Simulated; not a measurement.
The numbers below are computed, except where a source is named.
All-electron atom: Ac3+ in [Hg] 6p5 7p1 (not the ground configuration). Level of theory: Dirac Kohn-Sham, PBEsol, spin-unpolarised, spherical densities, point nucleus; open shells fill j = l - 1/2 first (a radial shooting solver on a logarithmic mesh with Libxc functionals).

Spin-orbit splittings of the eigenvalues, e(l+1/2) - e(l-1/2), with zeta = 2 splitting/(2l+1) and mean radii in bohr:

shell  occ.  splitting (eV)  zeta (eV)  <r> j=l-1/2  <r> j=l+1/2
2p        6            3250       2166      0.04833      0.05815
3p        6           742.0      494.7       0.1455       0.1633
3d       10           153.0      61.22       0.1411       0.1463
4p        6           190.2      126.8       0.3366       0.3725
4d       10           35.24      14.10       0.3710       0.3820
4f       14           8.878      2.537       0.3761       0.3817
5p        6           42.81      28.54       0.7475       0.8276
5d       10           6.209      2.484       0.9431       0.9723
6p        5           7.445      4.964        1.748        1.944
7p        1           1.596      1.064        3.870        4.190

Timing: the run behind this took 0.28 s on one thread (processor not recorded).
